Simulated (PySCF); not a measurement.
W(py)(CO)5, C₁₀H₅NO₅W (singlet state).
Bonds: W1–N2, W1–C13, W1–C15, W1–C17, W1–C19, W1–C21, N2–C3, N2–C7, C3–C4, C4–C5, C5–C6, C6–C7, C13–O14, C15–O16, C17–O18, C19–O20, C21–O22. Hydrogens: H8 on C3; H9 on C4; H10 on C5; H11 on C6; H12 on C7.

Method: PBE0-D3(BJ)/def2-SVP geometry optimisation, gas phase, def2 core potentials past Kr in PySCF 2.14.0.

(1) What internal coordinates does the optimisation give?

Answers

(1) 
```json
{"bond": "W1–N2", "length (pm)": "229.8"}
{"bond": "W1–C13", "length (pm)": "199.9"}
{"bond": "W1–C15 and 3 like bonds", "length (pm)": "205.9"}
{"bond": "N2–C3, N2–C7", "length (pm)": "134.2"}
{"bond": "C3–C4, C6–C7", "length (pm)": "138.9"}
{"bond": "C3–H8, C7–H12", "length (pm)": "109.2"}
{"bond": "C4–C5, C5–C6", "length (pm)": "139.2"}
{"bond": "C4–H9, C6–H11", "length (pm)": "109.1"}
{"bond": "C5–H10", "length (pm)": "109.2"}
{"bond": "C13–O14", "length (pm)": "115.2"}
{"bond": "C15–O16 and 3 like bonds", "length (pm)": "114.7"}
```

Bonds in one row agree within 1 pm and their mean is given. A selection of angles:
```json
{"angle": "N2–W1–C13", "degrees": "180.0"}
{"angle": "N2–W1–C15", "degrees": "90.6"}
{"angle": "C13–W1–C15", "degrees": "89.4"}
{"angle": "C15–W1–C17", "degrees": "178.7"}
{"angle": "C15–W1–C19", "degrees": "89.9"}
{"angle": "C19–W1–C21", "degrees": "178.2"}
{"angle": "W1–N2–C3", "degrees": "121.1"}
{"angle": "C3–N2–C7", "degrees": "117.9"}
{"angle": "N2–C3–C4", "degrees": "123.0"}
{"angle": "C3–C4–C5", "degrees": "119.0"}
{"angle": "C4–C5–C6", "degrees": "118.3"}
{"angle": "W1–C13–O14", "degrees": "180.0"}
{"angle": "W1–C15–O16", "degrees": "178.7"}
{"angle": "W1–C19–O20", "degrees": "178.5"}
```

Dihedral angles: W1–N2–C3–C4 180° (antiperiplanar); W1–N2–C7–C6 180° (antiperiplanar); N2–C3–C4–C5 0° (synperiplanar); C3–C4–C5–C6 0° (synperiplanar); C4–C5–C6–C7 0° (synperiplanar); C5–C6–C7–N2 0° (synperiplanar). The mirror-image conformer, all signs reversed, is as good.

Of the pairs four or more bonds apart, H8···C21 is among the closest relative to their van der Waals radii: 2.85 Å, 98 % of the sum of Bondi's values. N2 (nitrogen bonded to 2 C and W) is planar (angles 121.1°, 121.1° and 117.9°, sum 360.0°, 0.00 Å off the plane of its three neighbours). W1 (tungsten bonded to 5 C and N) is octahedral (the three widest angles are 180.0°, 178.7° and 178.2°, the others run from 89.0° to 91.0°). The 5 C–W bonds span 1.999 Å (W1–C13) to 2.060 Å (W1–C15), a spread of 0.061 Å. All 4 C–C bonds measure 1.389 to 1.392 Å.

Point group: near C2v, missed by 0.17 Å at most; the miss may be what the optimiser left on a soft mode (C2 holds within 0.08 Å). No PBE0-D3(BJ)/def2-SVP frequencies stand behind this structure, so it isn't proved a minimum.

The PBE0-D3(BJ)/def2-SVP geometry optimisation behind this (22 atoms in its input) took 5.1 min (wall time) on 2 threads of Intel Xeon 6975P-C, with a peak memory of 2.4 GiB. The host was shared with other jobs, which can slow a run.
